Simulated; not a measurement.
`[SiH3][SiH2][GeH2][GeH2][SiH2][GeH3]` + `O=CO` → `O=CO[SiH2][SiH3]` + `[GeH3][SiH2][GeH2][GeH3]`  (cleavage of the Si–Ge bond)

Computed with an electronic-structure code on PBE0-D4/def2-TZVP structures; ΔE is electronic, products minus reactants. CCSD(T)/CBS is the MP2 limit (def2-TZVPP, def2-QZVPP) plus CCSD(T) − MP2 in def2-TZVPP, frozen cores. This one scheme is used for every species. Functionals use def2-TZVPP. HSE06 is defined as in plane-wave codes. For Ge outer-core shells are correlated without core-valence functions, which leaves a few kJ/mol of doubt a bond. Scalar relativity is left out up to krypton. One conformer a species, not always the lowest.

Problem. Is it downhill or uphill in electronic energy at CCSD(T)/CBS, and by how much? (Estimate.)

Solution. The calculation gave: Downhill: ΔE = -0.42 eV.

Problem. What do these levels give: PBE-D4, r2SCAN-D4, B97M-V, PBE0-D4, HSE06-D4, ωB97X-V, r2SCAN0, LC-ωPBE, MP2/def2-SVP, CCSD/def2-TZVPP, HF/def2-QZVPP, MP2/CBS(def2)? (Estimate.)

Solution. The calculation gave: PBE-D4 -0.24, r2SCAN-D4 -0.41, B97M-V -0.48, PBE0-D4 -0.27, HSE06-D4 -0.27, ωB97X-V -0.46, r2SCAN0 -0.44, LC-ωPBE -0.47, MP2/def2-SVP -0.39, CCSD/def2-TZVPP -0.47, HF/def2-QZVPP -0.80, MP2/CBS(def2) -0.42 eV.

Largest T1 diagnostic among the species: 0.016.

From PBE to PBE0 (25 % exact exchange), in def2-TZVPP and without D4, ΔE moves by −0.04 eV. In def2-TZVPP, CCSD(T) changes the Hartree–Fock value by +0.34 eV (the triples alone add +0.04 eV) and MP2 changes it by +0.34 eV. Leaving LDA and LC-ωPBE aside and taking each functional with its dispersion term where it has one, the values, not all of them listed here, spread over 0.30 eV, from B2PLYP to PBE-D4.

Wall-clock times of runs on species here (5 to 20 atoms): PBE-D4/def2-TZVPP single point (4 runs), 1.4 to 2.6 s each on 2 to 6 threads, plus one NVIDIA H100 GPU for 2 of the runs; CCSD(T)/def2-QZVPP single point, 8 min on 2 threads. They ran on AMD EPYC or Arm Neoverse V1 (where recorded). Some hosts and some GPUs were shared, and the program was a development build.
